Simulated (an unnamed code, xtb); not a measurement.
One start, two levels: BH3(HNMe2) (intended: bonds 3 B–H, 1 B–N, 6 C–H, 2 C–N, 1 H–N), torsions set: B1-N6-C5-H8 = 90 deg, B1-N6-C7-H12 = -60 deg.

```xyz
14

B     -0.0863     1.5168    -0.2184
H      0.9153     1.9457    -0.7074
H     -0.9810     1.4232    -1.0009
H     -0.3947     2.1050     0.7725
C      0.8285    -0.8197    -0.8048
N      0.2708    -0.0133     0.2715
C     -0.8844    -0.6625     0.8765
H      1.9194    -0.7424    -0.8448
H      0.5489    -1.8590    -0.6421
H      0.4073    -0.4987    -1.7548
H      0.9828     0.1285     0.9833
H     -1.2432    -0.1162     1.7542
H     -0.6002    -1.6707     1.1727
H     -1.6828    -0.7366     0.1422
```
Charge 0, spin multiplicity 1.

With GFN2-xTB in xtb the first stationary point (minimum) lies 0.110 eV below the start; the intended bonds are there; point group Cs.

What does PBE0/def2-TZVP, restricted (unnamed code) give from the same start?

The same connectivity: the first stationary point (minimum) lies 0.138 eV below the start; the intended bonds are there; point group Cs.
Distances (Å): B1–H2 1.214, B1–H3 1.215, B1–H4 1.214, B1–N6 1.625, C5–N6 1.469, C5–H8 1.088, C5–H9 1.093, C5–H10 1.090, N6–C7 1.469, N6–H11 1.016, C7–H12 1.088, C7–H13 1.093, C7–H14 1.090; angles (°): H2–B1–H3 113.0, H2–B1–H4 113.0, H2–B1–N6 105.8, H3–B1–H4 113.1, H3–B1–N6 105.3, H4–B1–N6 105.8, N6–C5–H8 108.8, N6–C5–H9 111.2, N6–C5–H10 108.1, H8–C5–H9 110.3, H8–C5–H10 108.5, H9–C5–H10 109.8, B1–N6–C5 111.7, B1–N6–C7 111.8 (the first ones only).  Bonds are judged by distance (1.2 times the sum of covalent radii, 1.32 for bridging hydrogen, 1.5 where pieces are held stiffly; atoms across a flat four-ring of two O, N, S or halogen bridges, and doubly bridged s-block atoms, are not joined).
